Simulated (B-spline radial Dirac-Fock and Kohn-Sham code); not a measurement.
**X-ray scattering factor of Np¹³⁺**

System: neptunium as Np¹³⁺ in the configuration [Xe] 4f14 5d10 6s2.

Calculated with an atomic code on a B-spline grid, using Dirac-Fock densities. f₀ is the Fourier transform of the spherical electron density, S the Waller-Hartree incoherent function, and s = sin θ/λ. The electron scattering factor follows from the Mott-Bethe formula f_e = 0.023934 Å⁻¹·(Z − f₀)/s².

| s (Å⁻¹) | f₀ | S | f_e (Å) |
| --- | --- | --- | --- |
| 0 | 80.000 | 0.000 | – |
| 0.08 | 79.044 | 0.939 | 52.190 |
| 0.09 | 78.795 | 1.176 | 41.973 |
| 0.12 | 77.888 | 2.009 | 25.117 |
| 0.15 | 76.761 | 2.989 | 17.274 |
| 0.18 | 75.437 | 4.068 | 12.974 |
| 0.23 | 72.873 | 5.970 | 9.106 |
| 0.28 | 69.982 | 7.893 | 7.027 |
| 0.36 | 65.012 | 10.883 | 5.169 |
| 0.44 | 60.011 | 13.788 | 4.078 |
| 0.55 | 53.627 | 17.693 | 3.115 |
| 0.69 | 46.757 | 22.387 | 2.325 |
| 0.86 | 40.211 | 27.576 | 1.708 |
| 1.07 | 34.025 | 33.156 | 1.233 |
| 1.33 | 28.036 | 38.563 | 0.879 |
| 1.66 | 22.175 | 43.904 | 0.615 |
| 2.07 | 17.354 | 49.453 | 0.423 |
| 2.58 | 14.134 | 55.249 | 0.284 |
| 3.22 | 11.662 | 60.731 | 0.188 |
| 4.02 | 8.951 | 65.210 | 0.124 |
| 5.01 | 6.496 | 68.816 | 0.082 |
| 6.24 | 5.016 | 71.831 | 0.054 |
| 7.78 | 4.114 | 74.278 | 0.035 |

f₀ starts at the number of electrons, 80, and has fallen to half at s ≈ 0.87 Å⁻¹. The sum of ⟨r²⟩ over the electrons is 20.57 bohr². For an ion f_e diverges as s goes to zero, because of the net charge.
